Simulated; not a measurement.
Q: Coulomb parameter of the 5f shell of the uranium ion U+ in the model configuration [Rn] 5f2 7s2 7p1, as a second difference U = [E(n + 0.5) + E(n - 0.5) - 2 E(n)] / (0.5)^2 with all orbitals relaxed. "Bare": the charge of the atom changes with n. "Screened": the 7p shell takes up the change at fixed total charge, which measures U(5f,5f) + U(7p,7p) - 2 U(5f,7p). Calculated with a radial shooting solver on a logarithmic mesh with Libxc functionals: Dirac Kohn-Sham, PBE, spin-unpolarised, spherical densities, finite nucleus; open shells are shared between the two j in proportion to 2j + 1; Fermi nuclear charge, rms radius 5.8571 fm. Estimate both.

A: U(bare) = 12.064 eV, U(screened by 7p) = 5.057 eV, against the Slater integral F0(5f,5f) = 17.963 eV with frozen orbitals.

Run times: 5 timed runs behind this needed 0.27 to 0.28 s of wall time each (median 0.27 s), on one thread (processor not recorded).
